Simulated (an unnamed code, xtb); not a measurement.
## Ranking isomers of C2H3FSi2

3 gas-phase structures of C2H3FSi2, found in a search over its isomers (lower ones may exist). Each was relaxed with GFN2-xTB:

A. a singlet given by its coordinates
B. `F[SiH]=C=C=[SiH2]`, a singlet
C. a singlet given by its coordinates

C (Å):

```xyz
8

C     0.0095   -1.0229   -0.4368
C     0.5815   -1.9986   -1.1684
F    -1.3689    0.5472    1.4020
Si   -0.3829   -0.7370    1.3559
Si    0.0741   -0.5995   -2.3106
H     0.7882   -0.3294    2.1248
H    -1.1593   -1.8031    1.9795
H     1.0030   -2.9587   -0.9131
```

Close contacts (Å): C1–C2 1.35, C1–Si4 1.86, C1–Si5 1.92, C2–Si5 1.88, F3–Si4 1.62, C2–H8 1.08, Si4–H6 1.46, Si4–H7 1.46.

A (Å):

```xyz
8

C    -1.2462   -1.1630    0.4443
C    -0.9721   -0.1523   -0.3892
F     1.8446    0.0426   -0.7457
Si    0.2722   -1.2685    1.6143
Si    0.6593    0.6046    0.2480
H    -1.5856    0.1090   -1.2436
H    -2.1069   -1.8168    0.3490
H     0.7527    2.0312   -0.0776
```

Close contacts (Å): C1–C2 1.34, C1–Si4 1.92, C2–Si5 1.91, F3–Si5 1.65, Si4–Si5 2.35, C1–H7 1.09, C2–H6 1.08, Si5–H8 1.47.

Problem. Which do you expect lowest at r2SCAN-D4/def2-SVP, and how would the others follow?

Solution. Calculated order at r2SCAN-D4/def2-SVP: C (0.0), A (13.9), B (41.2) kcal/mol.

Energies above the lowest of each column, in kcal/mol; the last columns are at B3LYP-D3(BJ)/def2-SVP geometries and were run for some of them only (a dash: not run or not comparable):

```csv
structure,GFN2-xTB,HF/STO-3G,r2SCAN-D4/def2-SVP,B3LYP-D3(BJ)/def2-SVP,CCSD(T)/def2-SVP + ΔMP2/def2-TZVPP
C,11.7,0.0,0.0,0.0,0.0
A,0.0,8.5,13.9,2.2,2.4
B,20.5,91.1,41.2,–,–
```

CCSD(T)/def2-SVP + ΔMP2/def2-TZVPP puts C lowest of those it was run on; GFN2-xTB picks A. Some further structures that were screened fall inside this span and aren't listed. Frequencies (B3LYP-D3(BJ)/def2-SVP) were run for A, C alone. ΔMP2 is the change of the MP2 energy from the smaller to the larger basis.

Programs: unnamed code, xtb 6.7.1.

Wall-clock times with 8 atoms in the input: unnamed code (14 runs), 0.18 s to 1.8 min each. They ran on one thread of Arm Neoverse V2. Each time covers all that its run computed. The hosts were shared, so the times are rough. The unnamed code was a development build.
